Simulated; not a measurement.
`CC[CH2][SbH2]` + `C[SiH](N)N` → `CN[SiH](C)N` + `C[CH2][SbH2]`  (substitution at a C–C bond)

Isolated molecules relaxed with PBE0-D4/def2-TZVP; ΔE leaves out vibrations. CBS: MP2 limit from def2 TZ/QZ plus the TZ coupled-cluster correction, frozen cores. DFT in def2-TZVPP. def2 core potentials past Kr. For Sb outer-core shells are correlated without core-valence functions, which leaves a few kJ/mol of doubt a bond. Each species was taken in one conformer, which may not be the lowest.

| species | PBE0-D4 energy (Eh) |
| --- | --- |
| `CC[CH2][SbH2]` | -359.87894 |
| `C[SiH](N)N` | -441.77385 |
| `CN[SiH](C)N` | -481.04094 |
| `C[CH2][SbH2]` | -320.59728 |

(1) Work out ΔE.

Largest T1 diagnostic among the species: 0.012.

## Answers

(1) ΔE = (-481.04094) + (-320.59728) − (-359.87894) − (-441.77385) = 0.01457 Eh = +9.1 kcal/mol. CCSD(T)/CBS gives +10.3 kcal/mol.

In def2-TZVPP, CCSD(T) changes the Hartree–Fock value by +0.8 kcal/mol (the triples alone add +0.0 kcal/mol) and MP2 changes it by +1.5 kcal/mol.

Wall-clock times of runs on species here (10 to 15 atoms): PBE0-D4/def2-TZVPP single point (4 runs), 2.4 to 4 s each; CCSD(T)/def2-TZVPP single point (4 runs), 1.7 to 14 min each. They ran on 2 to 4 threads of Arm Neoverse V2 or Intel Xeon Platinum 8259CL (where recorded). Some hosts were shared, and the program was a development build.
